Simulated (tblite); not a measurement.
Species: C6H5O3 (doublet state).
Numbering: `[O:1]=[c:2]1[cH:3][c:4][o:5][c:6]([CH2:7][OH:8])[cH:9]1` (hydrogens: H10 on C3; H11, H12 on C7; H13 on O8; H14 on C9)

Structure optimised with GFN2-xTB, isolated species. This method treats the open shell by occupation alone, without spin polarisation.

Problem. List the bond lengths, angles and torsions at this level.

Solution. 
```csv
bond,length (Å),order
O1=C2,1.212,double
C2–C3,1.483,single
C3=C4,1.323,double
C4–O5,1.314,single
O5–C6,1.356,single
C6–C7,1.509,single
C7–O8,1.396,single
C6=C9,1.345,double
C2–C9,1.452,single
C3–H10,1.075,single
"C7–H11, C7–H12",1.098,single
O8–H13,0.964,single
C9–H14,1.079,single
```

Bonds in one row agree within 0.01 Å and their mean is given. Orders are formal, as drawn. A selection of angles:
```csv
angle,degrees
O1–C2–C3,121.8
O1–C2–C9,126.1
C3–C2–C9,112.1
C2–C3–C4,118.9
C3–C4–O5,127.1
C4–O5–C6,117.5
O5–C6–C7,112.6
O5–C6–C9,122.1
C7–C6–C9,125.3
C6–C7–O8,113.8
C2–C9–C6,122.3
H13–O8–C7,109.8
```

Torsions: O1–C2–C3–C4 -179° (antiperiplanar); C2–C3–C4–O5 0° (synperiplanar); C3–C4–O5–C6 -1° (synperiplanar); C4–O5–C6–C7 -179° (antiperiplanar); O5–C6–C7–O8 -168° (antiperiplanar); O5–C6–C9–C2 0° (synperiplanar); O1–C2–C9–C6 179° (antiperiplanar); H13–O8–C7–C6 64° (synclinal). The mirror-image conformer, all signs reversed, is as good.

The 4 C–O bonds span 1.212 Å (O1=C2, drawn double) to 1.396 Å (C7–O8, drawn single), a spread of 0.184 Å. The C–C distances run from 1.323 Å (C3=C4, drawn double) to 1.509 Å (C6–C7, drawn single), a spread of 0.186 Å. C6 (carbon bonded to 2 C and O) is planar (angles 125.3°, 122.1° and 112.6°, sum 360.0°, 0.00 Å off the plane of its three neighbours). Of the pairs four or more bonds apart, O8···H14 is among the closest relative to their van der Waals radii: 2.56 Å, 94 % of the sum of Bondi's values. C3 (carbon bonded to 2 C and H) is planar (angles 123.9°, 118.9° and 117.2°, sum 360.0°, 0.00 Å off the plane of its three neighbours). C9 (carbon bonded to 2 C and H) is planar (angles 122.3°, 120.3° and 117.3°, sum 360.0°, 0.01 Å off the plane of its three neighbours). C2 (carbon bonded to 2 C and O) is planar (angles 126.1°, 121.8° and 112.1°, sum 360.0°, 0.00 Å off the plane of its three neighbours).

Point group: C1 (no symmetry element, even within 0.4 Å). Its GFN2-xTB frequencies are all real (lowest 62 cm⁻¹). Torsions: O1–C2–C3–C4 -179°, C3–C4–O5–C6 -1°, C4–O5–C6–C7 -179°, O5–C6–C7–O8 -168°, C6–C7–O8–H 64°. 2 starts were optimised and ended at 0.00 and 1.14 kcal/mol (GFN2-xTB); the lowest of these is shown.

These are computed values.

Wall-clock times with 14 atoms in the input: GFN2-xTB harmonic vibrations run, 0.41 s; GFN2-xTB geometry optimisation, 0.8 s. They ran on one thread of AMD EPYC 9B14. The times give a sense of scale, and aren't a controlled comparison. The hosts were shared, so the times are rough.
